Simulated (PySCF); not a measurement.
H5GeNO, singlet, at a GFN2-xTB geometry.

PySCF was given this input:
```python
from pyscf import gto, scf, dft, tdscf

mol = gto.M(
    atom='''
Ge   -0.22886294   -0.24881406    0.06256490
N     1.53218929   -0.51172173   -0.18667527
O    -0.55030496    1.47563485   -0.07070189
H    -0.59523862   -0.71190260    1.44232860
H    -0.98202039   -0.97384552   -1.01424207
H     1.88681255   -0.26139739   -1.09995179
H     2.13928287   -0.09041515    0.50356533
H    -1.44810770    1.77658370    0.03856520
''',
    basis='6-31g',
    verbose=4,
)

mf = dft.RKS(mol)
mf.xc = 'bhandhlyp'
mf.kernel()
td = mf.TDDFT()
td.nstates = 5
td.kernel()
td.analyze()
```

Question: What does this run give for the number of basis functions, HOMO-LUMO gap?

Answer: 
```json
{
  "number_of_basis_functions": "55",
  "HOMO-LUMO gap": "10.34 eV"
}
```

Question: Roughly what does it cost on one core?

Answer: around 40 core-seconds (rough).
